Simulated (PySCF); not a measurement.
Some computed properties have been withheld. Give your best values.

Species: cis-Zr(NHMe2)2F4, C₄H₁₄F₄N₂Zr (singlet state).
Geometry (PBE0-D3(BJ)/def2-SVP, Å), atoms numbered from 1 in this order:
```
atom  x, y, z in Å
Zr1   -0.663    0.014   -0.649
N2    -1.156    0.006    1.779
C3    -1.884   -1.202    2.167
C4    -1.871    1.221    2.173
H5    -0.253    0.001    2.256
H6    -1.298   -2.089    1.894
H7    -2.830   -1.233    1.608
H8    -2.111   -1.220    3.247
H9    -2.100    1.234    3.253
H10   -1.272    2.101    1.909
H11   -2.813    1.268    1.610
F12   -0.645    0.031   -2.584
N13    1.757   -0.027   -1.180
C14    2.172    1.193   -1.873
C15    2.103   -1.228   -1.941
H16    2.247   -0.067   -0.286
H17    1.931    2.067   -1.257
H18    1.606    1.269   -2.812
H19    3.251    1.186   -2.111
H20    3.178   -1.262   -2.194
H21    1.829   -2.120   -1.365
H22    1.521   -1.230   -2.873
F23   -2.598    0.047   -0.603
F24   -0.080    1.784   -0.086
F25   -0.130   -1.780   -0.111
```

| property | level | value |
| --- | --- | --- |
| rotational constants A, B, C | PBE0-D3(BJ)/def2-SVP | ? |
| dipole moment | CAM-B3LYP/def2-SVPD | ? |
| HOMO energy | CAM-B3LYP/def2-SVPD | -9.77 eV |
| LUMO energy | CAM-B3LYP/def2-SVPD | ? |
| lowest singlet excitation | TDDFT CAM-B3LYP/def2-SVPD | 6.96 eV (178 nm, f = 0.000) |
| lowest triplet excitation (Tamm–Dancoff) | TDA CAM-B3LYP/def2-SVPD | 6.83 eV |
| static isotropic polarisability | CAM-B3LYP/def2-SVPD | 105.4 au |
| 13C chemical shifts (computed TMS as zero) by class | GIAO KT2/pcSseg-1 (def2-TZVP on Zr) | 40.9 (C3/C4/C14/C15) ppm |
| 1H chemical shifts (computed TMS as zero) by class | GIAO KT2/pcSseg-1 (def2-TZVP on Zr) | ? |

Gas-phase values; electronic properties from PySCF, density fitting. Geometry: PBE0-D3(BJ)/def2-SVP; no solvent or vibrations. Atoms past krypton carry effective core potentials; spin–orbit coupling is left out. Atoms bound to Zr lack the heavy atom's spin–orbit term in their shielding, so their NMR values are less reliable. NMR classes are plain means over equivalent atoms (diastereotopic ones count apart unless rotation or inversion swaps them), as if these changed places fast; in this geometry the members of some classes differ.

(1) Give the rotational constants A, B, C.

(2) What are the 1H chemical shifts (computed TMS as zero) by class?

(3) Give the dipole moment.

(4) What is the LUMO energy?

Results:

(1) 1.191, 0.553, 0.542 GHz.

(2) 2.67 (H6/H7/H8/H9/H10/H11/H17/H18/H19/H20/H21/H22), 0.55 (H5/H16) ppm.

(3) 5.58 D.

(4) 0.37 eV.

In wavenumbers S1 is 56100 cm⁻¹ (1 eV = 8065.54 cm⁻¹). No computed singlet falls in the visible range (750 to 380 nm, 1.65 to 3.26 eV); S1 lies 3.70 eV above its blue end. With B = h/(8π²I), that is 505.379 GHz u Å² over I, the principal moments of inertia are 424.4, 914.6 and 932.6 u Å² (most abundant isotopes); the inertial defect Ic − Ia − Ib is -406.4 u Å² (zero for a rigid planar frame, negative otherwise).

Wall time of the runs with 25 atoms in the input: KT2/pcSseg-1 Zr:def2-TZVP NMR shielding, 2.5 min; TDDFT CAM-B3LYP/def2-SVPD, 6.8 min; PBE0-D3(BJ)/def2-SVP geometry optimisation, 16 min. They ran on 2 threads of AMD EPYC. This isn't a like-for-like benchmark. The hosts were shared with other jobs, which can slow a run.
